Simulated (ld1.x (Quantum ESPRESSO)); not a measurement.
## Transferability test, ultrasoft potential for carbon (C)

* Element: C
* Generator: ld1.x (Quantum ESPRESSO) 7.5
* Type: ultrasoft
* Functional: PBEsol
* Relativity: scalar-relativistic
* Frozen core: [He]
* Valence charge: 4
* Reference configuration: 2s2 2p2
* Partial waves: 2s (bound): rcut 0.70, rcutus 0.95 bohr; 2s channel at 0.15 Ry: rcut 0.70, rcutus 0.95 bohr; 2p (bound): rcut 3.10, rcutus 3.30 bohr; 2p channel at 0.05 Ry: rcut 3.10, rcutus 3.30 bohr
* Local potential: all-electron potential smoothed inside 1.00 bohr (lloc = -2)
* Core correction: a·sin(br)/r model core inside 0.80 bohr
* Augmentation charge: PSQ, radius 0.75 bohr

Energies are relative to the spin-unpolarised reference configuration 2s2 2p2; without spin polarisation the order of configurations can differ from experiment.

Its overlap operator is not positive definite in a basis up to 400 Ry (lowest eigenvalue p -1.05), so the file is unfit for use: the generalised eigenproblem breaks down once the basis is large enough, and its test numbers describe a broken file.

```tsv
valence configuration	charge	ΔE all-electron (eV)	error AE − PS (meV)
2s2 2p1	+1	10.789	+16
2s2 2p0	+2	34.807	+67
2s1 2p0	+3	82.771	+67
2s0 2p4	0	16.873	+81
2s2 2p1.5	+0.5	3.933	+9.4
2s1 2p2	+1	19.502	+32
2s1 2p3	0	8.427	+23
```

Levels in the configuration 2s1 2p3:

| level | all-electron (eV) | pseudo (eV) |
| --- | --- | --- |
| 2s | -14.105 | -14.060 |
| 2p | -5.668 | -5.667 |

The ghost test of this file was not conclusive.

Run time: the calculation behind this needed 0.78 s on one thread (processor not recorded).
